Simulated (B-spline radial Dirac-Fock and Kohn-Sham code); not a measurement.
## Form factor and incoherent scattering function of U⁸⁷⁺

System: uranium as U⁸⁷⁺, [He] 2s2 2p1.

These are calculated numbers from an atomic code on a B-spline grid; the model is configuration-average Dirac-Fock orbitals. f₀ is the Fourier transform of the spherical electron density, S the Waller-Hartree incoherent function, and s = sin θ/λ. The electron scattering factor follows from the Mott-Bethe formula f_e = 0.023934 Å⁻¹·(Z − f₀)/s².

```
s (Å⁻¹)     f₀      S  f_e (Å)
      0  5.000  0.000        –
   0.05  5.000  0.000  832.905
    0.1  4.999  0.001  208.228
   0.15  4.998  0.003   92.547
    0.2  4.997  0.005   52.058
   0.25  4.995  0.008   33.318
    0.3  4.993  0.012   23.138
   0.35  4.990  0.016   17.000
    0.4  4.987  0.021   13.016
   0.45  4.984  0.027   10.285
    0.5  4.980  0.033    8.331
    0.6  4.971  0.048    5.786
    0.7  4.961  0.065    4.251
    0.8  4.949  0.084    3.255
    0.9  4.936  0.106    2.573
      1  4.921  0.130    2.084
    1.1  4.905  0.157    1.723
    1.2  4.887  0.186    1.448
    1.4  4.847  0.250    1.064
    1.6  4.802  0.323    0.815
    1.8  4.752  0.402    0.645
      2  4.697  0.489    0.522
    2.5  4.539  0.728    0.335
      3  4.360  0.991    0.233
    3.5  4.163  1.264    0.172
      4  3.955  1.537    0.132
      5  3.527  2.046    0.085
      6  3.116  2.473    0.059
```

f₀ starts at the number of electrons, 5. The sum of ⟨r²⟩ over the electrons is 0.01085 bohr². For an ion f_e diverges as s goes to zero, because of the net charge.
